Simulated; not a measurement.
Input (PBE0/6-31G*):

Input:
```yaml
crystal:
  periodic: [false, false, false]
  atoms:
    - {symbol: C, position_ang: [-1.10027630, 0.11721448, 0.11355646]}
    - {symbol: N, position_ang: [0.21721531, -0.02314035, -0.02241819]}
    - {symbol: C, position_ang: [1.38591868, -0.14764449, -0.14303682]}
    - {symbol: H, position_ang: [-1.62895613, -0.53962820, 0.78765224]}
    - {symbol: H, position_ang: [-1.60540531, 0.88419074, -0.45384278]}
basis:
  gaussian:
    orbitals: 6-31G*
hamiltonian:
  xc: {name: PBE0}
magnetization: {spin_polarized: true, initial_magnetization: 1}
```

End of the output:

```
integrals: 0.01 GiB planned
488 factors; integrals over basis functions are off by at most 8.8e-4 eV
mean field: 0.14 GiB planned
mean field evaluation 1: about -3587.0754 eV, gradient 2.0e1 eV
mean field evaluation 2: about -3587.1225 eV, gradient 2.0e1 eV
mean field evaluation 4: about -3588.8551 eV, gradient 1.1e0 eV
mean field evaluation 8: about -3589.0318 eV, gradient 7.0e-2 eV
mean field evaluation 16: about -3589.0319 eV, gradient 6.8e-5 eV
mean field -3589.03185745 eV, -131.8944880283 hartree, gradient 6.9e-5 eV, S^2 0.764388; 0 other end points of the search recorded, 0 dependent functions left out
reference -3589.03186979 eV, -131.8944884816 hartree; 11, 10 occupied and 38, 39 virtual orbitals, 488 factors
Total energy: -3589.03186979 eV, -131.8944884816 hartree
```
